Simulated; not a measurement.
The numbers below are computed, except where a source is named.
Task: The curium ion Cm51+, 45 electrons, occupied as [Kr] 4d9 (the NIST ground configuration). Level of theory: scalar-relativistic Kohn-Sham, r2SCAN, spin-polarised, spherical densities, finite nucleus; open shells are filled with parallel spins first (spin-orbit coupling, left out, can overturn this in heavy ions); meta-GGA in the generalised Kohn-Sham scheme; Fermi nuclear charge, rms radius 5.8153 fm (a radial shooting solver on a logarithmic mesh with Libxc functionals). Some entries of the table are withheld. Estimate them.

orbital  occ.  eigenvalue (eV)  <r> (bohr)  <1/r> (bohr^-1)
1s up       1        -131372.0     0.01280            132.6
1s down     1        -131372.0     0.01280            132.6
2s up       1        -27063.33     0.05370            31.31
2s down     1        -27061.13     0.05370            31.31
2p up       3        -22602.45     0.05064            25.52
2p down     3        -22600.57     0.05064            25.52
3s up       1        -8782.534      0.1376            11.60
3s down     1        -8782.052      0.1376            11.60
3p up       3        -7545.314      0.1423            9.993
3p down     3        -7544.676      0.1423            9.993
3d up       5        -6556.697      0.1296            9.203
3d down     5        -6555.156      0.1296            9.202
4s up       1        -3890.017      0.2812              (1)
4s down     1        -3885.672      0.2813              (2)
4p up       3        -3447.887      0.2976            4.825
4p down     3        -3443.673      0.2976            4.823
4d up       5        -3054.302      0.2976            4.461
4d down     4        -3049.987      0.2976            4.460

Result: 
(1) 4s up <1/r> (bohr^-1): 5.427
(2) 4s down <1/r> (bohr^-1): 5.425

Cost: the calculation behind this took 0.17 s of wall time on one thread (processor not recorded).
